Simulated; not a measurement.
All-electron atom: Md10+ in [Rn] 5f5.

All-electron calculation, scalar-relativistic Kohn-Sham, r2SCAN, spin-polarised, spherical densities, finite nucleus; open shells are filled with parallel spins first (spin-orbit coupling, left out, can overturn this in heavy ions); meta-GGA in the generalised Kohn-Sham scheme; Fermi nuclear charge, rms radius 5.89 fm (estimated from 0.836 A^(1/3) + 0.57 fm). Program: a radial shooting solver on a logarithmic mesh with Libxc functionals.

Energy parts (Ry):
part                        energy
total                  -71169.6626
kinetic                 87471.7340
electron-nucleus      -182400.6788
Hartree                 24865.6213
exchange-correlation    -1106.3391

Orbitals (lengths in bohr, moments of r in powers of bohr; r(max) is where P^2 peaks):
\begin{tabular}{lrrrrr}
orbital & occ. & eigenvalue (Ry) & <r^2> & r(max) & <1/r> \\ \hline
1s down & 1 & -10771.45 & 0.0001988 & 0.006774 & 146.7 \\
1s up & 1 & -10771.45 & 0.0001988 & 0.006774 & 146.7 \\
2s up & 1 & -2104.309 & 0.002930 & 0.04153 & 34.68 \\
2s down & 1 & -2104.308 & 0.002930 & 0.04153 & 34.68 \\
2p up & 3 & -1685.982 & 0.002775 & 0.03659 & 27.27 \\
2p down & 3 & -1685.980 & 0.002775 & 0.03659 & 27.27 \\
3s up & 1 & -558.4910 & 0.01881 & 0.1184 & 12.65 \\
3s down & 1 & -558.3794 & 0.01880 & 0.1184 & 12.66 \\
3p up & 3 & -444.4792 & 0.02104 & 0.1236 & 10.61 \\
3p down & 3 & -444.3591 & 0.02104 & 0.1236 & 10.61 \\
3d up & 5 & -359.2937 & 0.01771 & 0.1017 & 9.709 \\
3d down & 5 & -359.2011 & 0.01771 & 0.1017 & 9.710 \\
4s up & 1 & -160.5978 & 0.08501 & 0.2625 & 5.546 \\
4s down & 1 & -160.5495 & 0.08506 & 0.2625 & 5.543 \\
4p up & 3 & -123.3751 & 0.1020 & 0.2850 & 4.751 \\
4p down & 3 & -123.3471 & 0.1020 & 0.2851 & 4.749 \\
4d up & 5 & -90.74554 & 0.1102 & 0.2875 & 4.280 \\
4d down & 5 & -90.70666 & 0.1102 & 0.2876 & 4.279 \\
4f up & 7 & -58.07169 & 0.1037 & 0.2458 & 3.938 \\
4f down & 7 & -57.98101 & 0.1036 & 0.2460 & 3.937 \\
5s up & 1 & -47.76377 & 0.3439 & 0.5336 & 2.570 \\
5s down & 1 & -47.45984 & 0.3417 & 0.5322 & 2.583 \\
5p up & 3 & -35.73198 & 0.4382 & 0.5962 & 2.196 \\
5p down & 3 & -35.32869 & 0.4359 & 0.5944 & 2.207 \\
5d up & 5 & -24.22615 & 0.5654 & 0.6584 & 1.883 \\
5d down & 5 & -23.77410 & 0.5650 & 0.6567 & 1.888 \\
6s up & 1 & -16.52369 & 1.353 & 1.059 & 1.226 \\
6s down & 1 & -16.24670 & 1.381 & 1.065 & 1.207 \\
5f up & 5 & -13.22723 & 0.8528 & 0.7532 & 1.495 \\
6p up & 3 & -12.83156 & 1.814 & 1.222 & 1.033 \\
5f down & 0 & -12.79462 & 0.8696 & 0.7531 & 1.487 \\
6p down & 3 & -12.65364 & 1.850 & 1.230 & 1.018 \\
\end{tabular}

The highest occupied level is 6p down at -172.16 eV. The configuration is held as typed, so some empty levels lie below it. Spin moment in Bohr magnetons: 5. For comparison, the ionisation energy in NIST's Atomic Spectra Database is 187 eV (theoretical). In exact Kohn-Sham theory the highest level is minus the ionisation energy, but local and semilocal functionals leave it too shallow, through self-interaction and a potential that decays too fast; potentials with the right tail come closer. Summed over all electrons, <r^2> = 30.65 bohr^2, which gives a Langevin (diamagnetic) susceptibility term of -24.3 x 10^-6 cm^3/mol.

Run time: the run behind this took 0.35 s (wall time) on one thread (processor not recorded).
